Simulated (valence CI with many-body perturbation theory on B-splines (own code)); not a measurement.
**Which ion has this spectrum?**

A relativistic CI+MBPT calculation for an atom or ion with 50 electrons gives these levels (cm⁻¹):

| J | Parity | E | g |
| --- | --- | --- | --- |
| 4 | even | 0 | 0.79 |
| 2 | even | 55340 | 0.85 |
| 0 | even | 178218 |  |
| 5 | even | 238390 | 0.95 |
| 4 | even | 269637 | 0.94 |
| 1 | even | 284001 | 0.27 |
| 6 | even | 289390 | 0.96 |
| 7 | even | 296465 | 0.98 |
| 3 | even | 299161 | 0.94 |
| 8 | even | 301191 | 0.99 |
| 2 | even | 303150 | 0.78 |
| 3 | even | 310820 | 1.07 |
| 2 | even | 325016 | 1.28 |
| 5 | even | 346080 | 1.04 |

The energies are calculated, and their last digits are not significant.

Question: Which is it?
A. Rf54+
B. Bh57+
C. Hs58+
D. Ds60+

Answer: B. Bh57+, ground level (4f5/2^4) J=4.

Timing: the calculation behind this needed 2.2 min of wall time on one thread of Intel Xeon at 2.3 GHz. The host was shared, so the time is rough.
